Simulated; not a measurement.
Values are calculated unless marked as measured or tabulated.
Th+, configuration [Rn] 6d1 7s2. Level of theory: scalar-relativistic Kohn-Sham, PBE, spin-unpolarised, spherical densities, point nucleus (a radial shooting solver on a logarithmic mesh with Libxc functionals).

Local quantities along the radius. ELF = 1/(1 + alpha^2) is the electron localisation function; alpha = (tau - tau_W)/tau_unif compares the Pauli kinetic energy density with that of the uniform gas. tau is taken from the large components.

r (bohr)	ELF	alpha
0.0007768	1.000	0.01917
0.0009116	1.000	0.02030
0.00107	1.000	0.02167
0.001255	0.999	0.02336
0.001485	0.999	0.02559
0.001743	0.999	0.02826
0.002045	0.999	0.03168
0.002419	0.999	0.03637
0.002839	0.998	0.04230
0.003332	0.997	0.05029
0.00391	0.996	0.06131
0.004625	0.994	0.07782
0.005428	0.990	0.1009
0.006369	0.982	0.1355
0.007534	0.964	0.1922
0.008842	0.928	0.2783
0.01038	0.853	0.4151
0.01218	0.719	0.6259
0.0144	0.534	0.9348
0.0169	0.391	1.247
0.01984	0.335	1.409
0.02346	0.376	1.289
0.02754	0.496	1.008
0.03231	0.637	0.7555
0.03792	0.726	0.6140
0.04486	0.738	0.5956
0.05264	0.659	0.7199
0.06177	0.496	1.008
0.07307	0.361	1.331
0.08575	0.383	1.270
0.1006	0.537	0.9289
0.1181	0.679	0.6879
0.1397	0.696	0.6615
0.1639	0.546	0.9121
0.1924	0.334	1.413
0.2276	0.342	1.388
0.2671	0.560	0.8863
0.3134	0.706	0.6461
0.3678	0.692	0.6678
0.4351	0.516	0.9679
0.5105	0.332	1.419
0.5991	0.377	1.287
0.7087	0.594	0.8271
0.8317	0.651	0.7323
0.976	0.530	0.9417
1.145	0.379	1.280
1.355	0.392	1.246
1.59	0.546	0.9114
1.866	0.615	0.7914
2.207	0.488	1.025
2.59	0.312	1.484
3.04	0.270	1.646
3.567	0.381	1.276
4.22	0.560	0.8865
4.952	0.630	0.7657
5.811	0.550	0.9037
6.874	0.301	1.524
8.067	0.077	3.474
9.466	0.008	10.93
11.11	0.000	48.20

On this mesh the ELF has minima near r = 0.020, 0.073, 0.19, 0.51, 1.1, 3.0 bohr, which separate the shells, and maxima near 0.045 (0.74), 0.14 (0.70), 0.31 (0.71), 0.83 (0.65), 1.9 (0.61), 5.0 (0.63).

Timing: the run behind this took 0.25 s of wall time on one thread (processor not recorded).
